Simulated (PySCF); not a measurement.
Which determinant of CdAt⁺ lies lowest?

Unrestricted PBE0; PySCF, scalar-relativistic core potentials, basis sets Cd def2-SVP with ECP28, At def2-SVP with ECP60. Outer shells of the fragments: Cd+ 4d10 5s1; At 5d10 6s2 6p5.

Followed along the bond (rough minima from three points):

```tsv
2Ms+1	unpaired	⟨S²⟩ at the start	R at minimum (Å)	Te (eV)
1	none	0.00	2.67	0.00
3	σ ↑, π ↑	2.00	3.10	0.75
1	σ ↑, π ↓	1.00	3.10	0.85
```

Solutions found at the starting distance of 2.925 Å, counted from the lowest of them; the search is not exhaustive and high or unbound solutions are not listed, so other states can lie among these:

```csv
2Ms+1,unpaired,term,E (eV),⟨S²⟩,⟨Lz²⟩,μ (D)
1,none,¹Σ⁺,0.00,0.00,0.00,-7.44
3,"σ ↑, π ↑",³Π,0.56,2.00,1.00,-2.88
1,"σ ↑, π ↓",mixed,0.65,1.00,1.00,-3.05
3,σ ↑↑,³Σ⁺,2.11,2.00,0.00,-5.26
3,π ↑↑,³Σ⁻,3.79,2.00,0.00,3.92
1,π ↑↓,mixed,4.20,1.00,2.01,3.89
3,π ↑↑,mixed,4.89,2.01,2.00,-1.70
1,π ↑↓,mixed,4.97,1.04,2.01,-1.55
3,π ↑↑,mixed,5.00,2.01,2.00,-1.67
1,none,mixed,5.37,0.00,2.00,3.82
```

A term symbol is given only where ⟨S²⟩ and ⟨Lz²⟩ are close to those of a pure state; real π, δ and φ orbitals otherwise mix terms. A positive dipole points towards At; it is taken about the centre of mass and depends on that origin.

Question: Compare the gap between the two lowest followed solutions at the starting distance with the gap between their minima.

Answer: At PBE0 the second solution (triplet, unpaired electrons σ ↑, π ↑) lies +0.56 eV from the first (singlet, closed shell) at 2.925 Å and +0.75 eV at the minima; the two curves relax by different amounts, since their minima lie near 3.10 and 2.67 Å.

Spin–orbit coupling is left out, which matters for elements this heavy, above all for dissociation energies. Counting both spins, an empty level lies below a filled one in some of these solutions, because spin and occupation are held.

Run time: the PySCF run behind this (2 atoms in its input) took 14 s on one thread of Arm Neoverse V1. The host was shared, so the time is rough.
